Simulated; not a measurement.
Values are calculated unless marked as measured or tabulated.
Effect of the nuclear size on neutral meitnerium, [Rn] 5f14 6d7 7s2. Code: a radial shooting solver on a logarithmic mesh with Libxc functionals. Model: Dirac Kohn-Sham, BLYP, spin-unpolarised, spherical densities, finite nucleus; open shells fill j = l - 1/2 first; Fermi nuclear charge, rms radius 6.02 fm. The rms radius is varied about that value; shifts are against it.

| rms radius (fm) | total energy shift (eV) | density at nucleus (e/bohr^3) | 1s1/2 shift (meV) | 2s1/2 shift (meV) | 6s1/2 shift (meV) | 6p1/2 shift (meV) | 7s1/2 shift (meV) | 6d5/2 shift (meV) | 7p1/2 (empty) shift (meV) |
|---|---|---|---|---|---|---|---|---|---|
| 5.3574 | -411 | 2.959e+07 | -149000 | -30600 | -138 | -13.8 | -12.7 | 5.60 | 0.883 |
| 5.5681 | -281 | 2.862e+07 | -102000 | -20900 | -94.6 | -9.47 | -8.70 | 3.83 | 0.603 |
| 6.0196 | 0 | 2.675e+07 | 0.000 | 0.000 | 0.000 | 0.000 | 0.000 | 0.000 | 0.000 |
| 6.5313 | 322 | 2.493e+07 | 117000 | 23900 | 108 | 10.9 | 9.95 | -4.39 | -0.688 |
| 7.2657 | 791 | 2.273e+07 | 286000 | 58600 | 265 | 26.9 | 24.4 | -10.8 | -1.68 |

Slopes of the eigenvalues against <r^2> in GHz/fm^2, as finite differences over the two radii next to the reference (eigenvalue slopes, not the field-shift constants of lines): 1s1/2 4530000, 2s1/2 929000, 6s1/2 4210, 6p1/2 423, 7s1/2 387, 6d5/2 -170, 7p1/2 (empty) -26.8.

Timing: 5 timed runs behind this took 0.3 s of wall time each, on one thread of Arm Neoverse N1. The hosts were shared with other jobs, which can slow a run.
